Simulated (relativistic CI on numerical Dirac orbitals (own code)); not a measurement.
# Md¹⁰⁺: computed level list

Calculated at this level of theory: Dirac-Coulomb-Breit CI, separate exchange-only KLI orbitals for each configuration, QED by a radiative potential, unscaled Slater integrals (own radial code, finite nucleus).

CI space (outside the closed core [Xe] 4f14 5d10): 5f5 6s2 6p6, 5f7 6s2 6p4, 5f7 6s 6p5, 5f6 6s 6p6, 5f4 6s2 6p6 7s, 5f3 6s2 6p6 7s2, 5f4 6s2 6p6 8s. Levels of other configurations are missing.

```csv
No.,Configuration,Term,J,E (cm⁻¹),%,Next component (%),Landé g,jj configuration (%)
1,5f7 6s2 6p4,10P°,11/2,0.0,58,33 8D°,1.723,5f5/2^4 5f7/2^3 6p3/2^2 (35)
2,5f7 6s2 6p4,8P°,9/2,11185.2,34,20 10P°,1.718,5f5/2^5 5f7/2^2 6p3/2^2 (35)
3,5f7 6s2 6p4,8P°,7/2,27146.7,25,20 8D°,1.799,5f5/2^4 5f7/2^3 6p3/2^2 (35)
4,5f7 6s2 6p4,6P°,3/2,33885.5,42,15 8D°,2.055,5f7/2 6p3/2^2 (39)
5,5f7 6s2 6p4,6F°,11/2,35135.3,23,19 8D°,1.434,5f7/2 6p3/2^2 (55)
6,5f7 6s2 6p4,6P°,5/2,37506.5,29,21 8D°,1.907,5f5/2^4 5f7/2^3 6p3/2^2 (34)
7,5f7 6s2 6p4,4F°,9/2,39400.0,12,10 8D°,1.404,5f7/2 6p3/2^2 (52)
8,5f7 6s2 6p4,8S°,7/2,41169.2,35,19 6P°,1.818,5f5/2^4 5f7/2^3 6p3/2^2 (35)
9,5f7 6s2 6p4,6D°,7/2,41958.6,9,9 6P°,1.370,5f7/2 6p3/2^2 (53)
10,5f7 6s2 6p4,6G°,3/2,43638.6,32,31 8H°,0.302,5f5/2^5 5f7/2^2 6p3/2^2 (49)
11,5f7 6s2 6p4,8D°,9/2,44278.3,24,15 6F°,1.431,5f5/2^5 5f7/2^2 6p3/2^2 (44)
12,5f7 6s2 6p4,8H°,5/2,44731.7,28,24 6G°,0.847,5f5/2^5 5f7/2^2 6p3/2^2 (41)
13,5f7 6s2 6p4,8K°,21/2,46874.7,52,35 6L°,1.271,5f5/2^5 5f7/2^2 6p3/2^2 (38)
14,5f7 6s2 6p4,6G°,13/2,47901.5,19,18 8F°,1.303,5f5/2^5 5f7/2^2 6p3/2^2 (73)
15,5f7 6s2 6p4,8H°,7/2,48092.3,18,13 8P°,1.339,5f5/2^5 5f7/2^2 6p3/2^2 (56)
16,5f7 6s2 6p4,6I°,11/2,48733.6,13,10 6H°,1.176,5f5/2^5 5f7/2^2 6p3/2^2 (67)
17,5f7 6s2 6p4,8H°,9/2,49407.6,27,15 6H°,1.196,5f5/2^5 5f7/2^2 6p3/2^2 (49)
18,5f7 6s2 6p4,8K°,19/2,51725.1,43,20 6L°,1.263,5f5/2^4 5f7/2^3 6p3/2^2 (48)
19,5f7 6s2 6p4,8K°,15/2,52129.5,21,16 6I°,1.217,5f5/2^4 5f7/2^3 6p3/2^2 (44)
20,5f7 6s2 6p4,8K°,17/2,52542.1,31,16 8I°,1.241,5f5/2^4 5f7/2^3 6p3/2^2 (44)
21,5f7 6s2 6p4,8P°,7/2,52718.7,17,11 8H°,1.457,5f5/2^5 5f7/2^2 6p3/2^2 (37)
22,5f7 6s2 6p4,8I°,13/2,53440.3,17,16 8H°,1.273,5f5/2^4 5f7/2^3 6p3/2^2 (58)
23,5f7 6s2 6p4,8H°,11/2,53561.3,25,15 6H°,1.198,5f5/2^5 5f7/2^2 6p3/2^2 (39)
24,5f7 6s2 6p4,6P°,5/2,55117.8,19,13 6D°,1.555,5f5/2^5 5f7/2^2 6p3/2^2 (46)
25,5f7 6s2 6p4,6F°,7/2,55245.0,14,12 6D°,1.253,5f5/2^5 5f7/2^2 6p3/2^2 (55)
26,5f7 6s2 6p4,6D°,5/2,55823.6,12,10 4D°,1.404,5f5/2^5 5f7/2^2 6p3/2^2 (37)
27,5f7 6s2 6p4,6F°,11/2,55950.4,23,20 8D°,1.404,5f5/2^5 5f7/2^2 6p3/2^2 (44)
28,5f7 6s2 6p4,4I°,9/2,56221.4,11,11 6I°,1.110,5f5/2^5 5f7/2^2 6p3/2^2 (60)
29,5f7 6s2 6p4,6H°,15/2,56259.0,22,19 6I°,1.253,5f5/2^4 5f7/2^3 6p3/2^2 (42)
30,5f7 6s2 6p4,6I°,13/2,56622.0,17,15 6H°,1.209,5f5/2^4 5f7/2^3 6p3/2^2 (47)
31,5f7 6s2 6p4,6I°,17/2,57371.2,34,18 4K°,1.229,5f5/2^5 5f7/2^2 6p3/2^2 (56)
32,5f7 6s2 6p4,6D°,9/2,57519.6,16,12 8F°,1.423,5f5/2^4 5f7/2^3 6p3/2^2 (38)
33,5f7 6s2 6p4,8H°,3/2,59214.6,17,12 4D°,1.064,5f5/2^4 5f7/2^3 6p3/2^2 (45)
34,5f7 6s2 6p4,4D°,1/2,59261.4,24,23 6D°,1.266,5f5/2^5 5f7/2^2 6p3/2^2 (88)
35,5f7 6s2 6p4,6F°,11/2,59991.3,21,11 4G°,1.286,5f5/2^5 5f7/2^2 6p3/2^2 (49)
36,5f7 6s2 6p4,6I°,7/2,60167.7,13,12 4H°,1.145,5f5/2^5 5f7/2^2 6p3/2^2 (48)
37,5f7 6s2 6p4,6K°,19/2,61863.3,36,21 4L°,1.203,5f5/2^5 5f7/2^2 6p3/2^2 (64)
38,5f7 6s2 6p4,6P°,5/2,61969.7,15,11 6D°,1.374,5f5/2^5 5f7/2^2 6p3/2^2 (47)
39,5f7 6s2 6p4,6H°,15/2,62011.9,20,19 8G°,1.299,5f5/2^4 5f7/2^3 6p3/2^2 (46)
40,5f7 6s2 6p4,6D°,3/2,62357.3,19,14 4D°,1.508,5f5/2^5 5f7/2^2 6p3/2^2 (73)
41,5f7 6s2 6p4,6D°,5/2,63550.9,19,12 6F°,1.386,5f5/2^4 5f7/2^3 6p3/2^2 (41)
42,5f7 6s2 6p4,6G°,11/2,63563.3,11,11 6K°,1.183,5f5/2^4 5f7/2^3 6p3/2^2 (54)
43,5f7 6s2 6p4,6G°,9/2,63603.5,13,8 8P°,1.281,5f5/2^5 5f7/2^2 6p3/2^2 (47)
44,5f7 6s2 6p4,4H°,7/2,63724.5,11,9 4D°,1.155,5f7/2 6p3/2^2 (29)
45,5f7 6s2 6p4,8F°,13/2,64390.0,26,19 6G°,1.365,5f5/2^4 5f7/2^3 6p3/2^2 (39)
46,5f7 6s2 6p4,8F°,7/2,65326.2,14,12 8G°,1.425,5f5/2^4 5f7/2^3 6p3/2^2 (37)
47,5f7 6s2 6p4,6H°,5/2,65424.2,17,10 6P°,1.248,5f5/2^4 5f7/2^3 6p3/2^2 (43)
48,5f7 6s2 6p4,8D°,9/2,65825.0,13,13 6F°,1.328,5f5/2^4 5f7/2^3 6p3/2^2 (42)
49,5f7 6s2 6p4,6D°,1/2,66325.1,26,24 4D°,1.524,5f5/2^4 5f7/2^3 6p3/2^2 (52)
50,5f7 6s2 6p4,6F°,11/2,66348.3,16,15 8G°,1.367,5f5/2^4 5f7/2^3 6p3/2^2 (39)
51,5f7 6s2 6p4,8D°,7/2,66631.8,19,14 6D°,1.566,5f5/2^4 5f7/2^3 6p3/2^2 (44)
52,5f7 6s2 6p4,6D°,3/2,67061.2,23,20 6P°,1.707,5f5/2^4 5f7/2^3 6p3/2^2 (45)
53,5f7 6s2 6p4,8P°,5/2,67675.0,18,11 6P°,1.577,5f5/2^4 5f7/2^3 6p3/2^2 (48)
54,5f7 6s2 6p4,6G°,13/2,67868.2,22,18 4H°,1.216,5f5/2^5 5f7/2^2 6p3/2^2 (57)
55,5f7 6s2 6p4,8H°,17/2,68011.9,29,25 6I°,1.300,5f5/2^4 5f7/2^3 6p3/2^2 (47)
56,5f7 6s2 6p4,6F°,9/2,68490.7,18,14 6G°,1.247,5f5/2^5 5f7/2^2 6p3/2^2 (43)
57,5f7 6s2 6p4,6H°,15/2,68876.5,22,18 4I°,1.210,5f5/2^5 5f7/2^2 6p3/2^2 (55)
58,5f7 6s2 6p4,8F°,3/2,69011.3,21,17 6D°,1.600,5f5/2^4 5f7/2^3 6p3/2^2 (52)
59,5f7 6s2 6p4,4H°,13/2,69214.9,19,13 2I°,1.117,5f5/2^5 5f7/2^2 6p3/2^2 (67)
60,5f7 6s2 6p4,4I°,9/2,70619.6,13,11 6K°,1.141,5f5/2^4 5f7/2^3 6p3/2^2 (48)
61,5f7 6s2 6p4,6F°,7/2,71039.6,15,13 4D°,1.269,5f5/2^5 5f7/2^2 6p3/2^2 (46)
62,5f7 6s2 6p4,4I°,11/2,71472.5,15,11 6H°,1.121,5f5/2^5 5f7/2^2 6p3/2^2 (41)
63,5f7 6s2 6p4,4M°,21/2,72427.5,19,13 4N°,1.110,5f5/2^5 5f7/2^2 6p3/2^2 (50)
64,5f7 6s2 6p4,6P°,7/2,72470.8,13,12 6I°,1.206,5f5/2^4 5f7/2^3 6p3/2^2 (54)
65,5f7 6s2 6p4,6H°,15/2,72889.7,19,16 4I°,1.179,5f5/2^5 5f7/2^2 6p3/2^2 (45)
66,5f7 6s2 6p4,6I°,17/2,73199.1,25,19 4K°,1.209,5f5/2^4 5f7/2^3 6p3/2^2 (39)
67,5f7 6s2 6p4,6P°,5/2,73258.1,13,12 4D°,1.352,5f5/2^4 5f7/2^3 6p3/2^2 (44)
68,5f7 6s2 6p4,4K°,11/2,73358.5,13,11 6G°,1.135,5f5/2^4 5f7/2^3 6p3/2^2 (42)
69,5f7 6s2 6p4,4H°,9/2,73529.0,16,10 4G°,1.063,5f5/2^5 5f7/2^2 6p3/2^2 (50)
70,5f7 6s2 6p4,6H°,15/2,73641.8,22,18 4I°,1.240,5f5/2^5 5f7/2^2 6p3/2^2 (41)
```

Energies count from the lowest computed level; ° marks odd parity. Filled j subshells are mostly left out of the jj labels.

The mean weight of the leading LS term, summed over parents, in these 70 levels is 22 %, and that of the leading jj configuration (from the same eigenvectors) 48 %, so jj coupling describes them better and the LS labels are nominal.

At this charge energies of transitions that change n are usually good to better than 1 %, and those within a shell (Δn = 0) to a few per cent. Terms inside the open d or f shell come out 10 to 20 % too wide with unscaled integrals. Levels and lines within the n = 5 or 6 shells can be off by up to 10 % or somewhat more, and those that change n by about 2 %, since core polarisation is missing. The computed lowest level isn't the tabulated ground level, which NIST ASD gives as 5f5 6H°5/2.

LS names give the leading component of a level, which can be under half, so a name can repeat, a term be missing and a line seem to break the LS rules.

Run time: the calculation behind this needed 33 s of wall time on one thread (processor not recorded).
